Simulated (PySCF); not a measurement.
Computed properties of In(H)(F)2(SH2) (F₂H₃InS), SMILES S.[F][InH][F] (of its parts, which are bonded in the computed structure), neutral, multiplicity 1

In(H)(F)2(SH2) (F2H3InS), SMILES S.[F][InH][F] (of its parts, which are bonded in the computed structure), neutral, multiplicity 1. The structure is a stationary point at PBE0-D3(BJ)/def2-SVP. The def2 effective core potentials stand for the cores of In; spin–orbit coupling is left out. One conformer was computed; it need not be the lowest. All values are computed for the isolated molecule unless a solvent is named; none is compared with measurement here.

**Structure.** The optimised structure has Cs symmetry. All 15 harmonic modes at PBE0-D3(BJ)/def2-SVP (PySCF) are real, so it is a minimum.

**Vibrations.** The strongest infrared lines (harmonic, unscaled, degenerate partners summed) lie at 490 cm⁻¹ (145 km/mol, H 91 %), 399 cm⁻¹ (98 km/mol, H 89 %), 1898 cm⁻¹ (80 km/mol, H 99 %). The softest mode is at 75 cm⁻¹ and the zero-point energy is 17.5 kcal/mol.

**Electronic structure.** M06-2X/def2-TZVP (PySCF) places the frontier levels at -10.26 and -0.34 eV, a gap of 9.92 eV, and gives a dipole moment of 3.03 D and a mean polarisability of 52.0 bohr³.

**Excitations.** TDDFT-PBE0/def2-SVPD (PySCF) has S1 at 6.76 eV (183 nm, f = 0.129, bright); the most intense of the 10 singlets computed lies at 7.24 eV (f = 0.27). T1 (TDA) is at 5.85 eV. No vertical singlet excitation falls in the visible range (under 3.1 eV).
